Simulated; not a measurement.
Task: The mean radii <r> (bohr) of the occupied orbitals of an atom or ion are listed with their occupations. Method: Dirac Kohn-Sham, PBE, spin-unpolarised, spherical densities, point nucleus; computed with a radial shooting solver on a logarithmic mesh with Libxc functionals.

| orbital | occ. | <r> |
|---|---|---|
| 1s1/2 | 2 | 0.01386 |
| 2s1/2 | 2 | 0.05742 |
| 2p1/2 | 2 | 0.04659 |
| 2p3/2 | 4 | 0.05667 |
| 3s1/2 | 2 | 0.1482 |
| 3p1/2 | 2 | 0.1393 |
| 3p3/2 | 4 | 0.1567 |
| 3d3/2 | 4 | 0.1351 |
| 3d5/2 | 6 | 0.1402 |
| 4s1/2 | 2 | 0.3020 |
| 4p1/2 | 2 | 0.2977 |
| 4p3/2 | 4 | 0.3242 |
| 4d3/2 | 2.4 | 0.3117 |
| 4d5/2 | 3.6 | 0.3190 |

Name the element and its charge. Open shells, if any, are shared by 2j + 1.

Result: Z = 91, protactinium, charge +49: Pa49+ in [Kr] 4d6. The 1s radius gives Z: for a bare nucleus <r> = (2 gamma + 1)/(2Z) with gamma = sqrt(1 - (Z/c)^2), 0.01371 bohr for Z = 91, and screening makes it slightly larger (0.01386 here). The occupations add up to 42, and the charge is Z minus that.

The calculation behind this took 0.12 s of wall time on one thread (processor not recorded).
